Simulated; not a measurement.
Species: the iron ion Fe5+. Configuration: [Ne] 3s2 3p5 3d4 (not the ground configuration).

Calculated with a radial shooting solver on a logarithmic mesh with Libxc functionals: scalar-relativistic Kohn-Sham, r2SCAN, spin-polarised, spherical densities, finite nucleus; open shells are filled with parallel spins first; meta-GGA in the generalised Kohn-Sham scheme; Fermi nuclear charge, rms radius 3.7377 fm.

Energy parts (hartree):
total: -1264.12935
kinetic: 1279.54130
electron-nucleus: -2956.58921
Hartree: 466.39082
exchange-correlation: -53.47226

Orbitals (lengths in bohr, moments of r in powers of bohr; <r^-3> diverges for s and p1/2; r(90%) holds 90 % of the orbital's charge):
orbital  occ.  eigenvalue (hartree)      <r>       <r^4>  r(90%)  <r^-3>
1s up       1             -261.4389  0.05847  0.00005449   0.104       -
1s down     1             -261.4116  0.05846  0.00005447   0.104       -
2s up       1             -33.79342   0.2665     0.01233   0.413       -
2s down     1             -33.65579   0.2658     0.01213   0.411       -
2p up       3             -29.23156   0.2355    0.009474   0.386   481.0
2p down     3             -29.10842   0.2347    0.009296   0.384   483.2
3s up       1              -6.73938   0.7806      0.7598    1.16       -
3s down     1              -6.37495   0.7894      0.8021    1.17       -
3p up       3              -5.40554   0.8074      0.9436    1.22   66.85
3p down     2              -5.04435   0.8191       1.013    1.24   64.38
3d up       4              -3.29381   0.8546       1.518    1.38   7.039
3d down     0              -2.93659   0.8787       1.776    1.43   6.824

The highest occupied level is 3d up at -89.629 eV. The electron density at the nucleus is 1.52e+04 e/bohr^3 (large components only). The spin density at the nucleus is -0.503 e/bohr^3 (1s -0.932, 2s -3.047, 3s 3.476). Spin moment in Bohr magnetons: 5. The density falls to 0.001 e/bohr^3 at r = 2.33 bohr. Summed over all electrons, <r^2> = 9.366 bohr^2, which gives a Langevin (diamagnetic) susceptibility term of -7.42 x 10^-6 cm^3/mol.

Time and hardware: the calculation behind this took 0.09 s of wall time on one thread (processor not recorded).
